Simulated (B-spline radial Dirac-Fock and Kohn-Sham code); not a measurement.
Calculated with a B-spline atomic structure program, using a relativistic independent-particle model: LDA orbitals of the hole state, radiative multipoles to third order, Auger rates from the Coulomb interaction with a continuum orbital, Dirac-Fock energies. Free neutral atoms.

Question: Order these holes by natural width, smallest first.
A. Mt K (1s)
B. Co K (1s)
C. Co L2 (2p1/2)
D. P L3 (2p3/2)
E. Np K (1s)

Answer: D (0.0403 eV), C (0.472 eV), B (1.27 eV), E (97.0 eV), A (180 eV).
